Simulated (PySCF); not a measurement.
## Db⁶⁸⁺: ionisation energy

Db⁶⁸⁺ [Kr] 4d1 (2D) → Db⁶⁹⁺ [Kr] (1S), as a difference of total energies. Calculation: PySCF 2.14, in an even-tempered Gaussian basis (17 s from 12 bohr⁻², ratio 2.5; 14 p from 15 bohr⁻², ratio 2.5; 8 d from 15 bohr⁻², ratio 2.5; 4 f from 62 bohr⁻², ratio 2.7; 3 g from 93 bohr⁻², ratio 2.7); the spin-free X2C one-electron Hamiltonian (Gaussian nucleus). Correlated levels: outer shells: [Ar] 3d10 frozen; virtual orbitals above 40 to 60 times the deepest correlated orbital energy dropped. The calculations carry no spin-orbit coupling.

```json
{"method": "UHF", "ionisation energy (eV)": "4828.0"}
{"method": "LDA", "ionisation energy (eV)": "4831.4"}
{"method": "PBE", "ionisation energy (eV)": "4831.8"}
{"method": "PBE0", "ionisation energy (eV)": "4831.3"}
{"method": "r2SCAN", "ionisation energy (eV)": "4830.4"}
{"method": "PBEsol", "ionisation energy (eV)": "4831.4"}
{"method": "BHandHLYP", "ionisation energy (eV)": "4830.8"}
{"method": "MP2 (outer shells)", "ionisation energy (eV)": "4827.8"}
{"method": "SCS-MP2 (outer shells)", "ionisation energy (eV)": "4827.8"}
```

A first-order spin-orbit estimate (lowest level to lowest level, LS coupling) adds 69.983 eV.

Breit and QED terms and the two-electron picture change are absent.

First order in ζ underestimates the shift of j = l − 1/2 levels at high Z.

For comparison: 4900 ± 50 eV (theoretical estimate listed by NIST; NIST Atomic Spectra Database, ionization energies).
